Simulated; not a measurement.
Cost and result for the atomization energy of C2H4BBr (`BrC1BC1`) (8 atoms, 8 bonds).

Charge 0, multiplicity 1. Correlated methods include outer-core shells of Br, which these sets cover unevenly. Scalar relativity is left out up to krypton. The structure was optimised at the PBE0-D4/def2-TZVP level. Program: an electronic-structure code. All runs use 2 threads of an Arm Neoverse V2 on a shared host. Times are those of one run each, without the atoms' runs, and a repeat can differ threefold. Electronic energies, without spin–orbit coupling; frozen cores. CCSD(T)/CBS adds CCSD(T) − MP2 in def2-TZVPP to the MP2 limit, and its time is that of the two runs behind it. T1 = 0.009. With those shells the extrapolation isn't a true limit. HSE06 is the plane-wave form, built on full-range PBE exchange.

CCSD(T)/CBS is a level of theory with its own doubt, some kJ/mol a heavy atom from the limit and from the frozen cores, so smaller differences don't rank the functionals.

| level | functions | wall time | atomization (kcal/mol) | difference from CCSD(T)/CBS | per bond |
| --- | --- | --- | --- | --- | --- |
| LDA (SPW92)/def2-TZVPP | 197 | 1.4 s | 803.2 | 111.2 | 13.9 |
| revPBE-D4/def2-TZVPP | 197 | 2.4 s | 697.9 | 5.9 | 0.7 |
| HSE06-D4/def2-TZVPP | 197 | 3.6 s | 706.1 | 14.1 | 1.8 |
| CAM-B3LYP-D4/def2-TZVPP | 197 | 4 s | 696.8 | 4.8 | 0.6 |
| r2SCAN-D4/def2-TZVPP (with forces) | 197 | 5.5 s | 702.5 | 10.5 | 1.3 |
| CCSD(T)/def2-SVP | 94 | 5.5 s | 660.2 | -31.8 | -4.0 |
| PBE-QIDH/def2-TZVPP | 197 | 6.5 s | 698.4 | 6.4 | 0.8 |
| ωB97X-V/def2-TZVPP | 197 | 9.5 s | 696.5 | 4.5 | 0.6 |
| B97M-V/def2-TZVPP | 197 | 11 s | 700.1 | 8.1 | 1.0 |
| ωB97M-V/def2-TZVPP (with forces) | 197 | 14 s | 697.4 | 5.4 | 0.7 |
| MP2/def2-QZVPP | 380 | 23 s | 701.1 | 9.1 | 1.1 |
| CCSD(T)/def2-TZVPP | 197 | 110 s | 674.8 | -17.2 | -2.1 |
| CCSD(T)/CBS(def2) | – | 2.2 min | 692.0 | 0.0 | 0.0 |

From BLYP to BHLYP (50 % exact exchange), in def2-TZVPP and without D4, the atomization energy moves by −12.1 kcal/mol: exact exchange takes away binding that semilocal exchange gives to molecules. In def2-TZVPP, CCSD(T) changes the Hartree–Fock value by +160.5 kcal/mol (the triples alone add +11.1 kcal/mol) and MP2 changes it by +176.9 kcal/mol; breaking electron pairs costs correlation energy, which Hartree–Fock lacks. Leaving LDA and LC-ωPBE aside and taking each functional with its dispersion term where it has one, the values, not all of them listed here, spread over 40.0 kcal/mol, from BHLYP-D4 to PBE-D4. LDA lies +90.3 kcal/mol from PBE without D4, its usual overbinding.
